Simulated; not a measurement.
Consider the formal hydrolysis of a Ga–C bond: `Cl[CH2][GaH][SeH]` + H₂O → `[OH][GaH][SeH]` + `CCl`.

Program: an electronic-structure code. Geometries: PBE0-D4/def2-TZVP. ΔE: electronic, gas phase. CCSD(T)/CBS adds triple-zeta CCSD(T) − MP2 to the extrapolated MP2 energy (def2 sets, frozen cores). This one scheme is used for every species. Functionals use def2-TZVPP. For Ga, Se outer-core shells are correlated without core-valence functions, which leaves a few kJ/mol of doubt a bond. Scalar relativity is left out up to krypton. Each species was taken in one conformer, which may not be the lowest.

Problem. Is it downhill or uphill in electronic energy at CCSD(T)/CBS, and by how much? (Estimate.)

Solution. Computed: Downhill: ΔE = -70.3 kJ/mol.

Problem. What do these levels give: ωB97X-V, B2PLYP, r2SCAN, CCSD/def2-TZVPP, SCS-MP2/def2-QZVPP, HF/CBS(def2)? (An estimate is asked.)

Solution. The calculation gave: ωB97X-V -80.2, B2PLYP -83.5, r2SCAN -80.8, CCSD/def2-TZVPP -77.3, SCS-MP2/def2-QZVPP -78.3, HF/CBS(def2) -94.4 kJ/mol.

Largest T1 diagnostic among the species: 0.013.

In def2-TZVPP, CCSD(T) changes the Hartree–Fock value by +17.8 kJ/mol (the triples alone add +1.8 kJ/mol) and MP2 changes it by +18.0 kJ/mol. The D4 term adds +7.7 kJ/mol with B3LYP and +4.4 kJ/mol with PBE0; it sums over pairs of atoms, weighted by their polarisabilities, and B3LYP, whose exchange is more repulsive, gets the larger term.

B3LYP here is the variant with VWN-RPA as its local correlation; programs differ in this.

Wall times of runs on species here (3 to 8 atoms): PBE0-D4/def2-TZVPP single point (4 runs), 0.2 to 2.7 s each; PBE0-D4/def2-TZVP relaxation (4 runs), 0.8 to 25 s each; MP2/def2-QZVPP single point (2 runs), 15 to 17 s each; CCSD(T)/def2-TZVPP single point (4 runs), 0.3 to 58 s each. They ran on 2 to 4 threads of Arm Neoverse V2 or Intel Xeon 6975P-C (where recorded). Some hosts were shared with other jobs. The program was a development build.
